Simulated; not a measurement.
Born–Oppenheimer molecular dynamics of FGeH4 (6 atoms, charge 0, multiplicity 2). It starts at the highest image of a converged band, a first-order saddle point between two minima.

All numbers below come from an electronic-structure code, UKS PBE0/def2-TZVP.

| Quantity | Value |
| --- | --- |
| ensemble | NVE (velocity Verlet) |
| time step | 0.5 fs |
| steps asked | 200 |
| starting velocities drawn for | 300 K |
| seed | 6394 |

First frame:

```xyz
6
Properties=species:S:1:pos:R:3
Ge 0.001 0.000 -0.057
F 0.001 0.000 1.899
H 1.473 0.000 -0.475
H -0.736 1.276 -0.474
H -0.736 -1.276 -0.474
H -0.001 0.000 3.111
```

What does the run give?

All steps were run.

```json
{
  "steps done": "200",
  "time covered": "100 fs",
  "mean temperature over the second half": "2818 K",
  "spread of the potential energy over the second half": "6.6 meV per atom",
  "mean potential energy of the second half above the start": "-217.0 meV per atom"
}
```

The conserved energy stayed within 0.45 meV per atom of its start (net change -0.34 meV per atom), so the integration is sound. The kinetic energy rose, since the run started high on the potential surface and went downhill. It ends in pieces (FH + GeH3), so much of that is their flight and rotation, not heat. A run of 0.1 ps of so small a system gives no equilibrium averages.

What happens to the structure?

Between its relaxed ends the band would form F2–H6 and break Ge1–F2. These pairs go: F2–H6 1.21 → 0.93 Å, Ge1–F2 1.96 → 5.25 Å. In the last frame they stand as after the step (other bonds may differ from the relaxed reactants and products). It ends as FH + GeH3. Pairs count as bonded within 1.25 times the sum of covalent radii (0.12 Å more for H–H). The details hang on the random start.

How do temperature and energy run in time?


| time (fs) | T (K) | potential energy less start (eV) | conserved less start (meV/atom) |
| --- | --- | --- | --- |
| 0 | 300 | 0.000 | 0.00 |
| 3 | 268 | 0.017 | 0.03 |
| 6 | 306 | -0.004 | -0.05 |
| 9 | 238 | 0.032 | 0.09 |
| 12 | 440 | -0.073 | -0.06 |
| 15 | 577 | -0.143 | 0.05 |
| 18 | 983 | -0.354 | -0.20 |
| 21 | 1193 | -0.461 | 0.03 |
| 24 | 1533 | -0.637 | 0.03 |
| 27 | 1924 | -0.842 | -0.32 |
| 30 | 2125 | -0.944 | -0.15 |
| 33 | 2250 | -1.008 | 0.13 |
| 36 | 2532 | -1.156 | -0.34 |
| 39 | 2718 | -1.253 | -0.44 |
| 42 | 2601 | -1.189 | 0.11 |
| 45 | 2667 | -1.223 | 0.16 |
| 48 | 2847 | -1.318 | -0.21 |
| 51 | 2833 | -1.310 | -0.17 |
| 54 | 2790 | -1.287 | 0.14 |
| 57 | 2772 | -1.278 | 0.10 |
| 60 | 2913 | -1.353 | -0.41 |
| 63 | 2933 | -1.364 | -0.40 |
| 66 | 2729 | -1.255 | 0.17 |
| 69 | 2815 | -1.300 | -0.03 |
| 72 | 2912 | -1.352 | -0.31 |
| 75 | 2797 | -1.292 | -0.06 |
| 78 | 2754 | -1.267 | 0.27 |
| 81 | 2782 | -1.283 | 0.03 |
| 84 | 2896 | -1.344 | -0.38 |
| 87 | 2860 | -1.325 | -0.27 |
| 90 | 2667 | -1.223 | 0.19 |
| 93 | 2817 | -1.303 | -0.21 |
| 96 | 2905 | -1.349 | -0.40 |
| 99 | 2753 | -1.268 | 0.04 |

The run took 2.9 min on 4 threads of Arm Neoverse V2, on a shared host, peak memory 0.21 GiB.
